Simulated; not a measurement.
Reactions of `[SiH3][SiH2][SiH2][GeH3]`.

Isolated molecules relaxed with PBE0-D4/def2-TZVP; ΔE leaves out vibrations. CCSD(T)/CBS is the MP2 limit (def2-TZVPP, def2-QZVPP) plus CCSD(T) − MP2 in def2-TZVPP, frozen cores. This one scheme is used for every species. For Ge outer-core shells are correlated without core-valence functions, which leaves a few kJ/mol of doubt a bond. Scalar relativity is left out up to krypton. Each species was taken in one conformer, which may not be the lowest.

```json
{"reaction": "`[SiH3][SiH2][SiH2][GeH3]` + `OCS` → `OC[S][GeH3]` + trisilane", "CCSD/CBS(def2) (kcal/mol)": "-5.7"}
{"reaction": "`[SiH3][SiH2][SiH2][GeH3]` + `OB(O)Cl` → `OB(Cl)O[SiH3]` + `[SiH3][SiH2][GeH3]`", "CCSD/CBS(def2) (kcal/mol)": "-19.9"}
{"reaction": "`[SiH3][SiH2][SiH2][GeH3]` + `BNC=C` → `B[N]([GeH3])C=C` + trisilane", "CCSD/CBS(def2) (kcal/mol)": "6.0"}
{"reaction": "`[SiH3][SiH2][SiH2][GeH3]` + `O=C(O)O` → `O=C(O)O[SiH2][SiH3]` + `[SiH3][GeH3]`", "CCSD/CBS(def2) (kcal/mol)": "-15.9"}
{"reaction": "`[SiH3][SiH2][SiH2][GeH3]` + `[SiH3][GeH2][GeH2][SiH2][SiH2][GeH3]` → `[SiH3][GeH2][GeH2][SiH2][GeH3]` + `[SiH3][SiH2][SiH2][SiH2][GeH3]`", "CCSD/CBS(def2) (kcal/mol)": "0.2"}
{"reaction": "`[SiH3][SiH2][SiH2][GeH3]` + `CB(C)O` → `CB(C)O[SiH3]` + `[SiH3][SiH2][GeH3]`", "CCSD/CBS(def2) (kcal/mol)": "-18.1"}
{"reaction": "`[SiH3][SiH2][SiH2][GeH3]` + `CCCO` → `CCCO[SiH3]` + `[SiH3][SiH2][GeH3]`", "CCSD/CBS(def2) (kcal/mol)": "-19.7"}
{"reaction": "`[SiH3][SiH2][SiH2][GeH3]` + `OC(O)(S)S` → `O[SiH2][SiH2][GeH3]` + `OC([SiH3])(S)S`", "CCSD/CBS(def2) (kcal/mol)": "-24.4"}
{"reaction": "`[SiH3][SiH2][SiH2][GeH3]` + `FCS` → `FCS[SiH3]` + `[SiH3][SiH2][GeH3]`", "CCSD/CBS(def2) (kcal/mol)": "-10.5"}
{"reaction": "`[SiH3][SiH2][SiH2][GeH3]` + `C=CCl` → `C=C(Cl)[SiH2][SiH3]` + `[SiH3][GeH3]`", "CCSD/CBS(def2) (kcal/mol)": "2.7"}
```

Task: Give the CCSD(T)/CBS values in the same order. (Best estimate.)

Result: the program gave: -5.8, -18.9, 5.8, -15.2, 0.3, -17.2, -18.8, -24.0, -10.3, 2.8 kcal/mol.

Largest T1 diagnostic: 0.015, for `O=C(O)O[SiH2][SiH3]`.

Wall-clock times of runs on species here (6 to 20 atoms): PBE0-D4/def2-TZVPP single point (26 runs), 0.6 to 10 s each on 2 to 8 threads, plus one NVIDIA H100 GPU for 5 of the runs; PBE0-D4/def2-TZVP relaxation (26 runs), 3.3 s to 5 min each on 2 to 8 threads, plus one NVIDIA H100 GPU for 5 of the runs; CCSD(T)/def2-QZVPP single point, 41 s on 4 threads; PBE0-D4/def2-TZVP vibrational analysis (17 runs), 15 s to 5.7 min each on 2 to 8 threads. They ran on various AMD EPYC, Arm Neoverse and Intel Xeon processors (where recorded). Some hosts and some GPUs were shared with other jobs. The program was a development build.
